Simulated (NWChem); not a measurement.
System: CH₈AlP; SMILES of its parts P.[CH3][AlH2]

The following NWChem deck was run.

```
start job
memory heap 200 mb stack 900 mb global 1100 mb
geometry units angstroms noautosym nocenter noautoz
  Al    -0.818981     0.828127    -0.101805
  H     -1.777570     0.794297     1.186905
  H     -1.494731     0.511922    -1.524584
  C      0.837730     1.903546    -0.040568
  H      0.586555     2.970325    -0.177756
  H      1.550620     1.644919    -0.841097
  H      1.365816     1.828645     0.924563
  P      0.087012    -1.538825     0.239258
  H      0.779947    -1.871641     1.431891
  H      1.003344    -2.091984    -0.692220
  H     -0.862139    -2.591979     0.248641
end
basis spherical
  * library 6-311g**
end
dft
  xc b3lyp
  iterations 150
end
property
  shielding 8 1 2 4 5 6 8 9 11
  efieldgrad
end
task dft property
```

Excerpt of the output:

```
             Northwest Computational Chemistry Package (NWChem) 7.3.0
             --------------------------------------------------------

                             Geometry "geometry" -> ""
                             -------------------------

 Output coordinates in angstroms (scale by  1.889725989 to convert to a.u.)

  No.       Tag          Charge          X              Y              Z
 ---- ---------------- ---------- -------------- -------------- --------------
    1 Al                  13.0000    -0.81898100     0.82812700    -0.10180500
    2 H                    1.0000    -1.77757000     0.79429700     1.18690500
    3 H                    1.0000    -1.49473100     0.51192200    -1.52458400
    4 C                    6.0000     0.83773000     1.90354600    -0.04056800
    5 H                    1.0000     0.58655500     2.97032500    -0.17775600
    6 H                    1.0000     1.55062000     1.64491900    -0.84109700
    7 H                    1.0000     1.36581600     1.82864500     0.92456300
    8 P                   15.0000     0.08701200    -1.53882500     0.23925800
    9 H                    1.0000     0.77994700    -1.87164100     1.43189100
   10 H                    1.0000     1.00334400    -2.09198400    -0.69222000
   11 H                    1.0000    -0.86213900    -2.59197900     0.24864100

 Effective nuclear repulsion energy (a.u.)     142.5752801804

                              NWChem Property Module
                              ----------------------

  itol2e modified to match energy
  convergence criterion.

                                 NWChem DFT Module
                                 -----------------

 Summary of "ao basis" -> "ao basis" (spherical)
 ------------------------------------------------------------------------------
       Tag                 Description            Shells   Functions and Types
 ---------------- ------------------------------  ------  ---------------------
 Al                         6-311g**                12       26   6s5p1d
 H                          6-311g**                 4        6   3s1p
 C                          6-311g**                 8       18   4s3p1d
 P                          6-311g**                12       26   6s5p1d

  itol2e modified to match energy
  convergence criterion.

[...]

          -----------------------------------------
          Chemical Shielding Tensors (GIAO, in ppm)
          -----------------------------------------

                                NWChem CPHF Module
                                ------------------

  scftype          =     RHF
  nclosed          =       21
  nopen            =        0
  variables        =     2037
  # of vectors     =        3
  tolerance        = 0.10D-03
  level shift      = 0.00D+00
  max iterations   =       50
  max subspace     =       30

 SCF residual:    3.3229336697265022E-005

Iterative solution of linear equations
  No. of variables     2037
  No. of equations        3
  Maximum subspace       30
        Iterations       50
       Convergence  1.0D-04

   iter   nsub   residual    time
   ----  ------  --------  ---------
     1      3    2.89D-01      44.1
     2      6    9.84D-03      48.3
     3      9    4.32D-04      52.6
     4     12    1.93D-05      56.8

      Atom:    1  Al
        Diamagnetic
    794.3171     -1.9358      0.5698
     -1.9358    800.0282     -1.1636
      0.5698     -1.1636    790.9736

        Paramagnetic
   -339.5937     31.4708      3.0251
     31.4708   -383.8255      1.6268
      3.0251      1.6268   -399.6334

        Total Shielding Tensor
    454.7234     29.5351      3.5949
     29.5351    416.2027      0.4632
      3.5949      0.4632    391.3402

           isotropic =     420.7554
          anisotropy =      75.1674

          Principal Components and Axis System
                 1           2           3
              470.8670    400.3878    391.0114

      1         0.8789     -0.4657     -0.1038
      2         0.4752      0.8738      0.1035
      3         0.0425     -0.1403      0.9892

      Atom:    2  H
        Diamagnetic
     29.4527     -1.1726     -5.2885
     -1.1726     26.4697      0.3988
     -5.2885      0.3988     29.6745

        Paramagnetic
     -0.9688      0.7133      1.7937
      0.7133     -0.4376     -0.3109
      1.7937     -0.3109     -1.9532

        Total Shielding Tensor
     28.4839     -0.4592     -3.4948
     -0.4592     26.0321      0.0878
     -3.4948      0.0878     27.7212

           isotropic =      27.4124
          anisotropy =       6.3515

          Principal Components and Axis System
                 1           2           3
               31.6467     26.0433     24.5472

      1         0.7442     -0.0562      0.6656
      2        -0.0713      0.9841      0.1628
      3        -0.6641     -0.1686      0.7284

      Atom:    3  C
        Diamagnetic
    250.3420      5.5132      0.2479
      5.5132    247.5338      0.0500
      0.2479      0.0500    242.5010

        Paramagnetic
    -54.7358    -10.4423     -0.0613
    -10.4423    -51.0054     -0.3477
     -0.0613     -0.3477    -43.7744

        Total Shielding Tensor
    195.6062     -4.9291      0.1866
     -4.9291    196.5284     -0.2977
      0.1866     -0.2977    198.7266

           isotropic =     196.9537
          anisotropy =       6.1728

          Principal Components and Axis System
                 1           2           3
              201.0689    198.6761    191.1162

      1        -0.6655     -0.1044      0.7391
      2         0.7320      0.1025      0.6736
      3        -0.1461      0.9892      0.0082

      Atom:    4  H
        Diamagnetic
     25.8938     -0.5254      0.2880
     -0.5254     39.2323     -1.6746
      0.2880     -1.6746     23.8660

        Paramagnetic
      3.0697     -0.5747     -0.1324
     -0.5747     -0.1933      0.4707
     -0.1324      0.4707      4.8442

[...]
```

Level: B3LYP/6-311G** (spherical d), GIAO. The geometry was optimised at PBE0/def2-SVP. NWChem prints the field gradient with the sign opposite to the second derivative of the potential. The output numbers the shielded atoms by their place in the input's list. The printed shielding anisotropy is the first printed principal value minus the mean of the other two.
